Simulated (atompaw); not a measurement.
## Pseudopotential generation for Br: PAW (atompaw), PBEsol, scalar-relativistic.

```
Element                 : Br (Z = 35)
Generator               : atompaw 4.2.0.5
Type                    : PAW
Functional              : PBEsol
Relativity              : scalar-relativistic
Frozen core             : [Ar] 3d10
Valence charge          : 7
Reference configuration : 4s2 4p4 (charge +1)
Partial waves           : 4s (bound): rc 1.60 bohr; 4s channel at 2.65 Ry: rc 1.60 bohr; 4p (bound): rc 1.60 bohr; 4p channel at -0.5 Ry: rc 0.65 bohr
Local potential         : troulliermartins scheme with l = 2 at 0 Ry, radius 1.10 bohr
Core correction         : smooth core density matched at 1.15 bohr
Augmentation charge     : sinc compensation charge, radius 1.30 bohr; PAW radius 1.60 bohr; waves and projectors: custom polynom2 7 10 vanderbiltortho
```

Task: Does this generation succeed?

Result: No. atompaw 4.2.0.5 stopped with "atompaw: The overlap operator has at least one negative eigenvalue!": the overlap operator built from these waves and projectors is not positive definite.

The atompaw run behind this lasted 4.3 s of wall time on one thread (processor not recorded).
